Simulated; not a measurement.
Values are calculated unless marked as measured or tabulated.
All-electron atom: Hs3+ in [Rn] 5f14 6d4 7s1 (the NIST ground configuration). Code: a radial shooting solver on a logarithmic mesh with Libxc functionals. Model: scalar-relativistic Kohn-Sham, PBEsol, spin-unpolarised, spherical densities, finite nucleus; Fermi nuclear charge, rms radius 5.97 fm (estimated from 0.836 A^(1/3) + 0.57 fm).

Radial electron density D(r) = 4 pi r^2 rho(r):

```
   r/bohr * D(r) (the largest magnitude, 220, reaches the edge; | marks zero)
0.0005404 |      *
0.0007383 |         *
 0.001001 |             *
 0.001356 |                 *
 0.001853 |                       *
 0.002511 |                             *
  0.00343 |                                    *
 0.004649 |                                        *
 0.006351 |                                         *
 0.008607 |                                      *
  0.01166 |                                   *
  0.01594 |                                    *
   0.0216 |                                            *
   0.0295 |                                                      *
  0.03999 |                                                    *
  0.05419 |                                            *
  0.07404 |                                                *
   0.1003 |                                                      *
   0.1371 |                                        *
   0.1858 |                                      *
   0.2518 |                                        *
    0.344 |                     *
   0.4662 |                *
   0.6369 |              *
   0.8631 |        *
    1.179 |    *
    1.598 | *
    2.166 |*
    2.959 *
     4.01 *
    5.478 *
```

D(r) has 5 maxima, at r = 0.00586, 0.0330, 0.0956, 0.225, 0.521 bohr, and minima at 0.0132, 0.0587, 0.163, 0.437 bohr, inside which lie 1.79, 10.59, 30.28, 62.92 electrons.

Run time: the calculation behind this needed 0.2 s of wall time on one thread (processor not recorded).
